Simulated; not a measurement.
No I, 102 electrons, occupied as [Rn] 5f14 7s2. Method: scalar-relativistic Kohn-Sham, PBE, spin-unpolarised, spherical densities, finite nucleus; Fermi nuclear charge, rms radius 5.9 fm (estimated from 0.836 A^(1/3) + 0.57 fm); computed with a radial shooting solver on a logarithmic mesh with Libxc functionals. Some entries of the table are withheld. Estimate them.

orbital,occ.,eigenvalue (Ry),<r^2> (bohr^2),<r> (bohr)
1s,2,-11020.24,0.0001927,0.01161
2s,2,(1),0.002838,(2)
2p,6,-1709.292,(3),0.04691
3s,2,-559.1113,0.01824,0.1261
3p,6,-440.3424,0.02052,0.1329
3d,10,-353.3466,0.01727,0.1216
4s,2,-150.3850,0.08242,0.2703
4p,6,-111.7640,0.09938,(4)
4d,10,(5),0.1073,0.3056
4f,14,-45.50396,0.1005,0.2945
5s,2,-34.68486,0.3328,0.5456
5p,6,-22.22870,0.4331,0.6212
5d,10,-10.77348,0.5823,0.7160
6s,2,-4.67812,1.629,1.206
6p,6,-1.88462,2.778,1.565
5f,14,-0.42818,1.408,1.059
7s,2,-0.30245,16.29,3.772
7p,0,-0.05863,47.88,6.401

Answer. 
(1) 2s eigenvalue (Ry): -2147.082
(2) 2s <r> (bohr): 0.04870
(3) 2p <r^2> (bohr^2): 0.002706
(4) 4p <r> (bohr): 0.2959
(5) 4d eigenvalue (Ry): -78.60424

Run time: the run behind this took 0.19 s of wall time on one thread (processor not recorded).
